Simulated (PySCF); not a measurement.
Compound: C4H11N2OSi (doublet state).
Structure used (GFN2-xTB), in Å, numbered top down from 1:
```xyz
19
C4H11N2OSi angstrom
C     -2.0504    1.0920   -0.0459
N     -1.6968   -0.2217   -0.2208
C     -2.7962   -1.1484   -0.3037
Si    -0.1057   -0.7603   -0.6646
N      0.9504    0.3191    0.2190
C      2.2581    0.0354    0.0698
C      3.2351    0.8961    0.8318
O      2.5806   -0.8880   -0.6521
H     -1.3193    1.8531   -0.2210
H     -3.0877    1.3474    0.0307
H     -3.5148   -0.9534    0.4942
H     -3.3140   -1.0563   -1.2632
H     -2.4299   -2.1667   -0.2102
H      0.0153   -2.1221   -0.1636
H      0.1904   -0.5965   -2.0911
H      0.6633    1.0648    0.8312
H      4.2520    0.6274    0.5612
H      3.0641    1.9473    0.6088
H      3.0958    0.7400    1.9000
```

The hyperfine couplings belong to this conformer and change with its torsions.

As a line formula: `[CH2]N(C)[SiH2]NC(C)=O` [radical].

The calculation used UKS B3LYP, pcH-1 on C H N O Si, non-relativistic, mean-field spin-orbit, GIAO in PySCF 2.14.0. Geometry: GFN2-xTB, one conformer, isolated molecule. A GFN2-xTB geometry isn't a minimum of the functional, and hyperfine couplings can be far from their values at a DFT geometry. Stability of the SCF solution: not tested.

Task: What is the g tensor, term by term?

Result: 
| Δg (ppm) | 1 | 2 | 3 |
| --- | --- | --- | --- |
| relativistic mass correction | -159 | -159 | -159 |
| gauge correction | 3 | 49 | 39 |
| orbital Zeeman/spin–orbit | 6 | 795 | 1251 |
| total | -150 | 686 | 1132 |

So g = 2.00217, 2.00301, 2.00345 and g_iso = 2.00288; the tensor is rhombic: the two nearest values differ by 35 % of g3 − g1. Axes: g2 points within 9° of the C1–N2 bond.

Task: What are the electron Larmor frequencies g μB B/h along the three axes at 340 mT?

Result: 9.5278, 9.5317, 9.5339 GHz for g1, g2 and g3, a range of 6.1 MHz.

Task: At 9.672 GHz, how far is the centre of the isotropic spectrum from where a free electron (g = 2.002319) resonates?

Result: B = hν/(g μB) with μB/h = 13.99624 MHz/mT gives 345.12 mT for the free electron and 345.03 mT at g_iso, 0.10 mT lower.

Task: In a frozen sample, at which fields do the three g values resonate at 9.5, 34, 94 and 263 GHz (hyperfine left aside), and which band first spreads them over more than twice a line width of 0.3 mT?

Result: 
```json
{"band": "X", "GHz": "9.5", "B(g3) mT": "338.79", "B(g2) mT": "338.87", "B(g1) mT": "339.01", "spread mT": "0.22"}
{"band": "Q", "GHz": "34.0", "B(g3) mT": "1212.52", "B(g2) mT": "1212.79", "B(g1) mT": "1213.30", "spread mT": "0.78"}
{"band": "W", "GHz": "94.0", "B(g3) mT": "3352.26", "B(g2) mT": "3353.01", "B(g1) mT": "3354.41", "spread mT": "2.15"}
{"band": "J", "GHz": "263.0", "B(g3) mT": "9379.19", "B(g2) mT": "9381.28", "B(g1) mT": "9385.20", "spread mT": "6.00"}
```

The spread grows in proportion to the frequency. Q band is the first where it exceeds 0.6 mT.

The largest Mulliken spin populations are on C1 (+0.86) and N2 (+0.16). The angles at C1 add up to 358.4°, so it is nearly planar; its axial dipolar tensor and the negative couplings of its protons fit spin in a p orbital normal to that plane.

The HOMO–LUMO gaps are 4.29 eV among the α and 6.38 eV among the β orbitals.

On an Arm Neoverse N1 with one thread, no GPU, shared host, this took 3.1 min (with the writing of density and orbital grids) and 1.1 GiB of memory at its peak.
